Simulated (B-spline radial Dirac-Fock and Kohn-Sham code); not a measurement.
Calculated with an atomic code on a B-spline grid, using Dirac-Fock energy differences between relaxed states, corrected for Breit and QED terms. Correlation and solid-state effects are left out.

Question: Identify the element and charge state from the binding energies below (tabulated ground configuration; the least bound level is included).

| level | binding energy (eV) |
| --- | --- |
| K | 147517.5 |
| L1 | 30370.6 |
| L3 | 23328.2 |
| M3 | 7481.1 |
| M4 | 6823.0 |
| M5 | 6546.9 |
| N6,7 | 2395.5 |

Answer: Md⁴⁶⁺: Z = 101 with 55 electrons, [Kr] 4d10 4f9. The hydrogen-like estimate √(E/Ry) = 104.1 for the K level lies 3.1 above Z (screening lowers it, relativity raises it); the outermost level, at 2395.5 eV, points to the charge.

Question: An atom or ion in its tabulated ground configuration has these computed binding energies (the last is its least bound level). Which is it?

| level | binding energy (eV) |
| --- | --- |
| 2s | 24514.9 |
| 2p3/2 | 19211.5 |
| 3d5/2 | 4584.3 |
| 4f7/2 | 1114.3 |
| 5p1/2 | 904.7 |
| 5p3/2 | 823.0 |
| 5d | 702.4 |

Answer: Am²⁶⁺: Z = 95 with 69 electrons, [Xe] 4f14 5d1.
